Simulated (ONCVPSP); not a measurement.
Cutoff test, thorium, ONCV

```
Element                 : Th (Z = 90)
Generator               : ONCVPSP 4.0.1
Type                    : optimised norm-conserving Vanderbilt (ONCV)
Functional              : LDA (Perdew-Wang 92)
Relativity              : scalar-relativistic
Frozen core             : [Xe] 4f14
Valence charge          : 22
Reference configuration : 5d10 6s2 6p6 6d2 7s2
Partial waves           : 6s+7s: rc 2.65 bohr, ncon 3, nbas 8, qcut 3.4 1/bohr, 2 projectors; 6p: rc 2.90 bohr, ncon 4, nbas 7, qcut 3.7 1/bohr, 2 projectors, debl 0.7 Ha; 5d+6d: rc 1.55 bohr, ncon 4, nbas 9, qcut 8.2 1/bohr, 2 projectors; f scattering state at 0.37 Ha: rc 2.75 bohr, ncon 4, nbas 9, qcut 4.3 1/bohr, 2 projectors, debl 3.4 Ha
Local potential         : polynomial inside 1.25 bohr (lpopt 4, dvloc0 6 Ha)
Core correction         : Teter function, fcfact 5.25, rcfact 1.05
```

In the p channel the program set the typed energies aside and used -0.863, 0.250 Ha. In the f channel the program set the typed energies aside and used -0.147, 3.253 Ha.

Q: For each optimised wave give the share of its norm inside rc, the residual kinetic energy above qcut (Ha) and the cutoffs (Ha) for errors of 10, 1, 0.1 and 0.01 mHa per electron.

A:

```csv
wave,norm inside rc,residual KE,10 mHa,1 mHa,0.1 mHa,0.01 mHa
6s,0.976,5.1e-05,2.1,2.8,4.9,27.7
7s,0.123,2.3e-04,1.9,3.2,9.1,34.8
6p,0.935,9.4e-06,3.3,4.4,5.3,6.4
p projector 2,0.073,5.8e-05,2.7,3.8,5.6,18.7
5d,0.959,3.2e-04,26.7,31.2,61.6,128.7
6d,0.057,1.4e-04,23.3,29.4,34.7,73.1
f projector 1,0.918,1.9e-02,12.6,42.8,49.9,75.5
f projector 2,0.220,5.4e-01,52.5,60.0,81.8,not reached
```

The occupied waves need 31 Ha and 62 Ha for 1 and 0.1 mHa. Note: no bound ghost flagged; GHOST(+) flagged for s at 30.3 eV, p at 78.9 eV. Its largest configuration-test error is +405 meV.

Timing: the ONCVPSP run behind this took 4.8 s on one thread (processor not recorded).
